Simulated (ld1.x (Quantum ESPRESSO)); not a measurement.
**PBE TM dataset for actinium (Ac), non-relativistic all-electron reference.**

actinium (Ac), norm-conserving Troullier–Martins (Kleinman–Bylander form), made with ld1.x (Quantum ESPRESSO) 7.5 (PBE, non-relativistic). Core [Rn], reference 5f0 6d2 7s1 7p0. Waves: 7s (bound): rc 3.50 bohr; 7p (bound, empty): rc 3.30 bohr; 5f (bound, empty): rc 1.15 bohr; 6d (bound): rc 2.55 bohr. Local part: the d channel. Core correction: none.

Task: Does the generator finish with these settings?

Result: Yes, a potential is produced and its reference levels are reproduced.

Task: Estimate the cutoffs (Ry, on a coarse ladder) from which the occupation-weighted sum of valence levels, in a spherical-Bessel basis at the reference potential, stays within 10 and 1 mRy of its value at 400 Ry.

Result: 8 Ry and 18 Ry. The cutoffs count occupied waves only; the empty 5f level needs 110 Ry at the loose tolerance.

Task: Does the potential have ghost states?

Result: Ghost states, extra bound levels that the all-electron valence spectrum of the same l lacks: p at -96.5 eV, s at -7.6 eV. A true bound ghost makes a file unfit for plane-wave use.

Task: Which valence shell sets the plane-wave cutoff?

Result: 6d: its level needs 10 Ry to come within 1 mRy, against 8 Ry for 7s.

Its largest configuration-test error is +180 meV (5f0 6d1 7s0 7p0). 2 of 7 tests not solved or not reliable. Not counted: 5f0 6d0 7s2 7p1 (solver errors, printed error -1.5 eV); 5f0 6d1 7s0 7p1 (solver errors, printed error -1.7 eV).

Cost: the run behind this took 2 s on one thread (processor not recorded).
